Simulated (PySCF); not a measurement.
## Structure elucidation problem

The spectra below were simulated for a compound C5H13OP.

$^{1}$H NMR (300 MHz, computed): δ 6.78 (m, 1H), 1.26 (m, 3H), 1.09 (m, 9H).

$^{13}$C{$^{1}$H} NMR (computed): δ 34.1 (C), 24.1 (CH3), 12.8 (CH3).

Equivalent nuclei averaged, non-relativistic, one conformer, no solvent model. σ from GIAO-PBE0/pcSseg-1; structure optimised with GFN2-xTB; PySCF 2.14.

Chemical shifts δ = σref − σ; $^{1}$H (σ = 31.72 ppm) and $^{13}$C (σ = 186.93 ppm) vs TMS, all at this level.

**Question.** Propose a structure and justify it.

**Answer.** 
3 carbon signals for 5 carbons: some carbons are equivalent by symmetry or fast rotation. Carbon types of the structure: 1 × C, 4 × CH3, leaving 1 H on heteroatoms. δC 34.1: fully substituted sp3 carbon bonded to P. δC 24.1: methyl carbon; aliphatic region, no heteroatom directly attached. δC 12.8: methyl carbon bonded to P. δH 6.78: hydrogen on a phosphorus bonded to 2 C, O. δH 1.26: hydrogen on a methyl carbon bonded to P. δH 1.09: hydrogen on a methyl carbon.

These data were computed for `InChI=1S/C5H13OP/c1-5(2,3)7(4)6/h7H,1-4H3`.

The data come from this structure; uniqueness wasn't tested.

Splittings by $^{31}$P in the carbon and heteronuclear signals aren't shown, as no couplings were computed. Shifts are as computed. Against solution values, carbons near 30 ppm lie about +3 ppm off and those near 130 ppm about +5 ppm. Of 1211 compounds with measured shifts, 218 miss one by over three times the rms of a fit or turn the order of signals round; such compounds aren't used in these exercises. No couplings were computed; multiplicities are counted from neighbouring protons, with m where these are inequivalent, close in shift, in a saturated or five-membered ring or joined by F or P, and br s for small geminal =CH2 splittings.

The PBE0/pcSseg-1 NMR shielding run behind this (20 atoms in its input) took 31 s of wall time on one thread of Arm Neoverse V1, with a peak memory of 0.86 GiB. The host was shared, so the time is rough.
